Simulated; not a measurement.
Reactions of silanol.

Isolated molecules relaxed with PBE0-D4/def2-TZVP; ΔE leaves out vibrations. CCSD(T)/CBS adds triple-zeta CCSD(T) − MP2 to the extrapolated MP2 energy (def2 sets, frozen cores). This one scheme is used for every species, atoms too. No spin–orbit coupling; open shells (•) take unrestricted orbitals. Spin–orbit coupling would lower the free atoms: a little for F. For Sc outer-core shells are correlated without core-valence functions, so the limit isn't a true one: a few kJ/mol of doubt a bond, and 10 to 20 or more in all where bonds break to atoms. Scalar relativity is left out up to krypton. One conformer a species, not always the lowest.

Problem. Order these by ΔE at CCSD(T)/CBS, lowest first. (An estimate is asked.)
A. silanol + `ClB1CC1` → `[SiH3]C1CB1Cl` + H₂O
B. silanol + `C[O][Sc]([OH])[Cl]` → `C[O][Sc]([Cl])[O][SiH3]` + H₂O
C. silanol + F• → `O[SiH2]`• + H–F
D. silanol + `[SiH3][SiH]1BC1` → `[SiH3]B1C[SiH]1[SiH3]` + H₂O
E. silanol + `F[SiH](F)S` → `F[SiH](F)S[SiH3]` + H₂O
F. silanol + `[CH3]`• → `O[SiH2]`• + CH₄
G. silanol + `FC1NCO1` → `FC1OCN1[SiH3]` + H₂O

Solution. C (-184.1 kJ/mol), F (-60.5 kJ/mol), B (-30.8 kJ/mol), E (+18.8 kJ/mol), G (+32.9 kJ/mol), A (+64.0 kJ/mol), D (+77.0 kJ/mol).

Largest T1 diagnostic: 0.015, for `C[O][Sc]([OH])[Cl]`.

Wall-clock times of runs on species here: PBE0-D4/def2-TZVP vibrational analysis (12 runs), 0.8 s to 3.1 min each. They ran on 2 to 4 threads of various AMD EPYC, Arm Neoverse and Intel Xeon processors (where recorded), plus one NVIDIA H100 GPU for one of the runs. Some shared hosts and GPUs; development build.
